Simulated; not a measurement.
A set of 12 reactions (hydrolysis), with CCSD(T)/CBS values in kJ/mol:

```tsv
reaction	ΔE
`CO[SiH](S)Cl` + H₂O → `CO[SiH](O)Cl` + H₂S	-51.9
`OC(F)(Cl)Br` + H₂O → `OC(O)(F)Cl` + HBr	-33.6
`O[SiH2]C[Si](O)(Cl)Cl` + H₂O → `O[Si](O)(Cl)Cl` + `C[SiH2]O`	-74.6
`[GaH2][SeH]` + H₂O → `[OH][GaH2]` + H₂Se	51.6
`CB(C)O[SiH3]` + H₂O → `CB(C)O` + `O[SiH3]`	0.0
`[NH2][AlH][GeH2][F]` + H₂O → `[NH2][AlH][OH]` + `[F][GeH3]`	-106.1
`CS[SiH](F)[SiH3]` + H₂O → `O[SiH](F)[SiH3]` + CH₃SH	-35.4
`F[SiH]([AlH2])S` + H₂O → `O[SiH](F)S` + `[AlH3]`	-112.0
`[NH2][GeH2][SiH2]O` + H₂O → `[NH2][GeH2][OH]` + `O[SiH3]`	-17.6
`[F][Mg][F]` + H₂O → `[OH][Mg][F]` + H–F	57.2
`C#[C][GeH]([CH3])[F]` + H₂O → `[CH3][GeH]([OH])[F]` + `C#C`	-23.5
`[SiH3]OB(Cl)Cl` + H₂O → `OB(Cl)Cl` + `O[SiH3]`	7.1
```

Program: an electronic-structure code. Geometries: PBE0-D4/def2-TZVP. ΔE: electronic, gas phase. CCSD(T)/CBS adds triple-zeta CCSD(T) − MP2 to the extrapolated MP2 energy (def2 sets, frozen cores). This one scheme is used for every species. Functionals use def2-TZVPP. B3LYP here is the variant with VWN-RPA as its local correlation; programs differ in this. For Br, Ga, Ge, Mg, Se outer-core shells are correlated without core-valence functions, which leaves a few kJ/mol of doubt a bond. Scalar relativity is left out up to krypton. One conformer a species, not always the lowest. Close contacts that the SMILES don't draw, and that count in the energies: S···Al 2.53 Å in `F[SiH]([AlH2])S`.

Q: Give the mean, mean absolute and largest difference (level minus CCSD(T)/CBS, kJ/mol) for: r2SCAN-D4, PBE0-D4, ωB97X-V, r2SCAN, B3LYP, HF/def2-TZVPP, SCS-MP2/def2-TZVPP, CCSD/def2-TZVPP, CCSD(T)/def2-TZVPP, HF/def2-QZVPP, MP2/def2-QZVPP, SCS-MP2/def2-QZVPP, HF/CBS(def2), MP2/CBS(def2). (An estimate is asked.)

A: the program gave:
| level | mean | mean absolute | largest |
| --- | --- | --- | --- |
| r2SCAN-D4 | -2.4 | 4.4 | -8.3 |
| PBE0-D4 | 4.2 | 6.9 | 19.4 |
| ωB97X-V | -5.2 | 5.7 | -11.9 |
| r2SCAN | -3.5 | 5.2 | -9.0 |
| B3LYP | -8.6 | 9.3 | -18.4 |
| HF/def2-TZVPP | -21.1 | 21.5 | -47.8 |
| SCS-MP2/def2-TZVPP | -7.5 | 7.5 | -17.8 |
| CCSD/def2-TZVPP | -6.5 | 6.5 | -12.9 |
| CCSD(T)/def2-TZVPP | -3.8 | 4.0 | -8.7 |
| HF/def2-QZVPP | -21.4 | 22.4 | -49.1 |
| MP2/def2-QZVPP | -1.2 | 3.2 | -9.6 |
| SCS-MP2/def2-QZVPP | -5.7 | 6.0 | -15.9 |
| HF/CBS(def2) | -21.5 | 22.5 | -49.3 |
| MP2/CBS(def2) | 0.5 | 3.6 | 9.1 |

The largest T1 diagnostic in the set is 0.015, for `[OH][GaH2]` (customary mark 0.02).

CCSD(T)/CBS is a level of theory with its own doubt, and the functionals carry their triple-zeta basis error, so these figures describe this set and don't rank the functionals.

Wall-clock times of runs on species here (2 to 14 atoms): PBE0-D4/def2-TZVPP single point (35 runs), 0.15 to 8 s each on 2 to 4 threads, plus one NVIDIA H100 GPU for one of the runs; wB97X-V/def2-TZVPP single point (35 runs), 0.4 to 18 s each on 2 to 4 threads, plus one NVIDIA H100 GPU for one of the runs; CCSD(T)/def2-TZVPP single point (35 runs), 0.25 s to 7.3 min each on 2 to 4 threads, plus one NVIDIA H100 GPU for 4 of the runs; PBE0-D4/def2-TZVP vibrational analysis (31 runs), 0.8 s to 5.7 min each on 2 to 4 threads, plus one NVIDIA H100 GPU for one of the runs. They ran on various AMD EPYC, Arm Neoverse and Intel Xeon processors (where recorded). Some hosts and some GPUs were shared with other jobs. The program was a development build.
